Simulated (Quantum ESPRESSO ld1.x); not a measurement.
The numbers below are computed, except where a source is named.
Fm83+, 17 electrons, occupied as [Ne] 3s2 3p5. Code: ld1.x of Quantum ESPRESSO 7.5. Model: Dirac Kohn-Sham, PBEsol, spin-unpolarised, spherical densities, point nucleus; open shells are shared between the two j in proportion to 2j + 1.

Radial electron density D(r) = 4 pi r^2 rho(r):

```
   r/bohr * D(r) (the largest magnitude, 177, reaches the edge; | marks zero)
 0.001065 |           *
 0.001181 |             *
 0.001321 |               *
 0.001466 |                 *
 0.001627 |                   *
  0.00182 |                     *
 0.002019 |                        *
 0.002258 |                          *
 0.002506 |                             *
  0.00278 |                                *
  0.00311 |                                   *
 0.003451 |                                     *
  0.00386 |                                        *
 0.004283 |                                          *
 0.004752 |                                             *
 0.005315 |                                               *
 0.005898 |                                                *
 0.006597 |                                                 *
  0.00732 |                                                 *
 0.008122 |                                                 *
 0.009085 |                                                *
  0.01008 |                                               *
  0.01127 |                                             *
  0.01251 |                                            *
  0.01388 |                                          *
  0.01553 |                                         *
  0.01723 |                                         *
  0.01912 |                                          *
  0.02138 |                                            *
  0.02373 |                                               *
  0.02654 |                                                  *
  0.02945 |                                                    *
  0.03267 |                                                      *
  0.03655 |                                                      *
  0.04055 |                                                    *
  0.04536 |                                               *
  0.05033 |                                         *
  0.05585 |                                   *
  0.06246 |                            *
  0.06931 |                       *
  0.07752 |                     *
  0.08602 |                    *
  0.09545 |                     *
   0.1068 |                      *
   0.1185 |                     *
   0.1325 |                   *
    0.147 |               *
   0.1631 |           *
   0.1825 |       *
   0.2025 |   *
   0.2265 | *
   0.2513 |*
   0.2788 *
   0.3119 *
   0.3461 *
   0.3871 *
   0.4295 *
```

D(r) has 3 maxima, at r = 0.00732, 0.0346, 0.109 bohr, and minima at 0.0166, 0.0840 bohr, inside which lie 2.17, 10.60 electrons.

The run behind this took 0.57 s on one thread (processor not recorded).
